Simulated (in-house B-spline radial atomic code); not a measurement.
Inner levels of dubnium as electrons are removed. A shift is the extra binding of the orbital against the neutral atom ([Rn] 5f14 6d3 7s2). The density at the nucleus is averaged over the nuclear charge. Computed with a radial B-spline atomic code at the basis-set limit: Dirac-Hartree-Fock, average of the configuration, finite nuclei.

| ion | configuration | shift of 2p3/2 (eV) | shift of 1s1/2 (eV) | shift of 6p3/2 (eV) | radius of 2p3/2 (bohr) | radius of 1s1/2 (bohr) | radius of 6p3/2 (bohr) | Σ<r²> (bohr²) | change of density at nucleus (bohr⁻³) |
| --- | --- | --- | --- | --- | --- | --- | --- | --- | --- |
| Db | [Rn] 5f14 6d3 7s2 | 0 | 0 | 0 | 0.048118 | 0.01106 | 1.4953 | 88.161 | - |
| Db+ | [Rn] 5f14 6d2 7s2 | ? | ? | ? | ? | ? | ? | ? | ? |
| Db2+ | [Rn] 5f14 6d2 7s1 | 17.585 | 17.589 | 17.134 | 0.048118 | 0.01106 | 1.4751 | 60.416 | -253.4 |
| Db3+ | [Rn] 5f14 6d2 | 27.131 | 27.199 | 26.419 | 0.048118 | 0.01106 | 1.4639 | 50.214 | -932.2 |
| Db4+ | [Rn] 5f14 6d1 | 39.865 | 39.905 | 38.209 | 0.048118 | 0.01106 | 1.446 | 44.33 | -832.4 |
| Db5+ | [Rn] 5f14 | 53.658 | 53.671 | 50.753 | 0.048118 | 0.01106 | 1.4274 | 39.448 | -703.2 |
| Db6+ | [Rn] 5f13 | 76.583 | 76.111 | 67.838 | 0.048119 | 0.01106 | 1.3888 | 37.172 | -206.7 |
| Db7+ | [Rn] 5f12 | ? | ? | ? | ? | ? | ? | ? | ? |
| Db8+ | [Rn] 5f11 | 126.34 | 124.78 | 104 | 0.04812 | 0.01106 | 1.3219 | 33.287 | 914 |

Fill in the row of Db+.

shift of 2p3/2 (eV): 8.9571; shift of 1s1/2 (eV): 8.9142; shift of 6p3/2 (eV): 8.654; radius of 2p3/2 (bohr): 0.048118; radius of 1s1/2 (bohr): 0.01106; radius of 6p3/2 (bohr): 1.4846; Σ<r²> (bohr²): 73.097; change of density at nucleus (bohr⁻³): 259.3.

Fill in the row of Db7+.

shift of 2p3/2 (eV): 100.83; shift of 1s1/2 (eV): 99.837; shift of 6p3/2 (eV): 85.604; radius of 2p3/2 (bohr): 0.048119; radius of 1s1/2 (bohr): 0.01106; radius of 6p3/2 (bohr): 1.3538; Σ<r²> (bohr²): 35.134; change of density at nucleus (bohr⁻³): 333.6.

Cost: 9 timed runs behind this took 1.7 to 2.5 s of wall time each (median 2.1 s), on one thread (processor not recorded).
